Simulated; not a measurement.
U26+, 66 electrons, occupied as [Xe] 4f10 6s2 (not the ground configuration). Method: Dirac Kohn-Sham, BLYP, spin-unpolarised, spherical densities, finite nucleus; open shells are shared between the two j in proportion to 2j + 1; Fermi nuclear charge, rms radius 5.8571 fm; computed with a radial shooting solver on a logarithmic mesh with Libxc functionals.

Radial electron density D(r) = 4 pi r^2 rho(r):

```
   r/bohr * D(r) (the largest magnitude, 177, reaches the edge; | marks zero)
  0.00189 |               *
 0.002481 |                    *
 0.003256 |                          *
 0.004309 |                                 *
 0.005656 |                                       *
 0.007423 |                                           *
 0.009822 |                                           *
  0.01289 |                                         *
  0.01692 |                                      *
  0.02239 |                                        *
  0.02939 |                                               *
  0.03858 |                                                      *
  0.05104 |                                                    *
    0.067 |                                            *
  0.08794 |                                              *
   0.1164 |                                                     *
   0.1527 |                                           *
   0.2021 |                              *
   0.2652 |                                  *
   0.3482 |                              *
   0.4606 |               *
   0.6046 |        *
   0.7936 |   *
     1.05 | *
    1.378 *
    1.809 *
    2.394 *
```

D(r) has 4 maxima, at r = 0.00885, 0.0418, 0.117, 0.287 bohr, and minima at 0.0180, 0.0743, 0.210 bohr, inside which lie 2.07, 10.91, 29.98 electrons.

The run behind this needed 0.11 s of wall time on one thread (processor not recorded).
